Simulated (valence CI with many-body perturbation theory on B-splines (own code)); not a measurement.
Level structure of Bh84+

Level of theory: configuration interaction combined with many-body perturbation theory (CI+MBPT): five valence electrons over a frozen Dirac-Fock core [Ar], a basis of 7 s, 7 p, 8 d, 6 f, 4 g, 1 h functions for each j, with the one-electron correlation potential Σ1 (screened to all orders), the two-electron term Σ2, the three-electron term Σ3, Breit, model QED; selected single and double excitations, second order for the rest (own B-spline code, finite nucleus).

The last digits are not significant, and no measured levels were compared; by estimate large intervals hold to a few tenths of a per cent, small ones and those within an open d or f shell to about a per cent. The list stops below the first excitations out of the core. Only levels of the ground parity were solved; by the run's estimate the other parity begins above the list, which can be wrong where configurations are misplaced.

Levels 1 to 6 of 6, with energies above the lowest level, (3d3/2^4 3d5/2) J=5/2. "Leading %" is the weight of the configuration and term that name the level; weights of strongly mixed levels are sums over their largest components and can fall short. In the jj column 3d3/2^4 stands for four electrons in 3d with j = 3/2. Lifetimes count E1, E2, E3, M1 and M2 decay at the calculated energies, and are blank where another channel may lead or the interval is too uncertain; long ones can be off by a factor of two.

```tsv
No.	Configuration	Term	J	E (Ry)	Leading %	g	Lifetime	Second component	Leading jj
1	3d5	2D	5/2	0.000	29	1.193		21 % 3d5 2F	3d3/2^4 3d5/2 (100 %)
2	3d5	6S	5/2	28.139	27	1.287	1.25 ns	26 % 3d5 4P	3d3/2^3 3d5/2^2 (100 %)
3	3d5	2H	11/2	29.173	48	1.068		26 % 3d5 4G	3d3/2^3 3d5/2^2 (100 %)
4	3d5	4G	7/2	29.274	28	1.147	3.10 ns	28 % 3d5 2F	3d3/2^3 3d5/2^2 (100 %)
5	3d5	4D	3/2	29.685	36	1.075	1.49 ns	24 % 3d5 4P	3d3/2^3 3d5/2^2 (100 %)
6	3d5	2G	9/2	30.059	39	1.107	4.21 μs	22 % 3d5 4F	3d3/2^3 3d5/2^2 (100 %)
```

The ionisation energy to 3d4 3P_0 of the next ion comes out as 11979 eV (NIST: 11980 ± 200 eV (theoretical)). All 6 levels together are meant to be complete up to 30.538 Ry.

Timing: the run behind this needed 75 s of wall time on one thread of Arm Neoverse V1. The host was shared, so the time is rough.
